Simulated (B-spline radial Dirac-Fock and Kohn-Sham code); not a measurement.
Auger decay of the N5 hole in Fr⁴⁺

System: francium as Fr⁴⁺ in the configuration [Xe] 4f14 5d10 6s2 6p3.

Model: independent-particle radiative and Coulomb Auger rates from relativistic LDA hole-state orbitals, with Dirac-Fock energies. Program: an atomic code on a B-spline grid. Kinetic energies are configuration averages from the vacuum level; the two-hole energies are estimated from single-hole states.

| transition | kinetic energy (eV) | width (meV) | share (%) |
| --- | --- | --- | --- |
| N5-N6O1 | 0.93 | 78.4 | 1.3 |
| N5-N7O1 | 8.32 | 708 | 12.0 |
| N5-N6O2 | – | 52.0 | 0.9 |
| N5-N7O2 | – | 754 | 12.8 |
| N5-N6O3 | 95.35 | 102 | 1.7 |
| N5-N7O3 | 102.8 | 738 | 12.5 |
| N5-O1O3 | 122.0 | 23.8 | 0.4 |
| N5-O2O3 | – | 24.0 | 0.4 |
| N5-N6O4 | 182.1 | 44.0 | 0.7 |
| N5-N6O5 | 187.3 | 659 | 11.2 |
| N5-N7O4 | 189.3 | 665 | 11.3 |
| N5-N7O5 | 194.8 | 1230 | 20.8 |
| N5-O1O4 | 205.9 | 20.5 | 0.3 |
| N5-O1O5 | 211.2 | 89.2 | 1.5 |
| N5-N7P1 | 234.1 | 136 | 2.3 |
| N5-N7P2 | 250.5 | 61.0 | 1.0 |
| N5-N7P3 | 257.1 | 61.0 | 1.0 |
| N5-O2O5 | – | 67.6 | 1.1 |
| N5-O3O5 | 304.8 | 91.6 | 1.6 |
| N5-O4O5 | 388.6 | 85.1 | 1.4 |
| N5-O5O5 | 394.0 | 95.3 | 1.6 |

A dash stands for an energy that rests on an unreliable hole state.

Coster-Kronig rates are the weakest part of this model and often come out 1.5 to 2.5 times too large. Channels within a few eV of threshold rest on estimated energies and may be closed in reality. The listed channels hold 98 % of the non-radiative rate. Summed by principal shells, of 5.89 eV in all: NNO 85.3 %, NOO 9.3 %, NNP 4.8 %, NOP 0.6 %.

Values without a named source are computed, but for edge energies of neutral atoms, which are taken from tables.
